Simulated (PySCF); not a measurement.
**Bond energies at PBE0/def2-TZVPP beside a composite method**

PySCF, lowest determinants of a PBE0 search. The composite is CCSD(T) extrapolated to the basis-set limit from two correlation-consistent sets, with core-valence (CV) and scalar-relativistic (SR) terms as its label shows; it has no spin–orbit coupling and nothing beyond (T).

| species | state (unpaired electrons) | De PBE0 (eV) | De composite (eV) | composite | dissociates to |
| --- | --- | --- | --- | --- | --- |
| AlH | singlet (closed shell) | 2.99 | 3.19 | CCSD(T)/CBS(TQ)+CV+SR | Al + H |
| PbBr | doublet (π ↑) | 3.45 | 3.33 | CCSD(T)/CBS(DT) | Pb + Br |
| CsH | singlet (closed shell) | 1.72 | 1.85 | CCSD(T)/CBS(TQ) | Cs + H |
| CaBr | doublet (σ ↑) | 3.88 | 3.60 | CCSD(T)/CBS(DT) | Ca + Br |
| GeCl | doublet (π ↑) | 4.14 | 4.01 | CCSD(T)/CBS(DT) | Ge + Cl |
| CuH | singlet (closed shell) | 2.57 | 2.82 | CCSD(T)/CBS(TQ)+CV | Cu (3d10 4s1) + H |
| At2 | singlet (closed shell) | 1.85 | 1.81 | CCSD(T)/CBS(TQ) | At + At |
| GeC | triplet (σ ↑, π ↑) | 3.88 | 3.83 | CCSD(T)/CBS(DT) | Ge + C |

Does PBE0 bind more or less than the composite, by how much on average, and where is the difference largest?

PBE0/def2-TZVPP binds about as much on average, method and basis taken together: the mean signed difference is +0.00 eV and the mean absolute one 0.15 eV; it is largest for CaBr (+0.28 eV).

The molecules are drawn from runs that passed checks on state, spin purity and fit, so the hardest cases are missing and the errors look smaller than over all diatomics.

Correlated steps freeze the inner cores (4 to 23 orbitals); shallow outer-core shells are correlated. These are scalar-relativistic numbers at best; spin–orbit coupling would shift them, the dissociation energy most. Where the molecule has an RHF reference, its open-shell atoms are computed with UHF. The CCSD T1 diagnostic is raised in CuH, GeC, a sign that a single reference may not be enough there. States were picked by a PBE0 search and need not be the measured ground states.
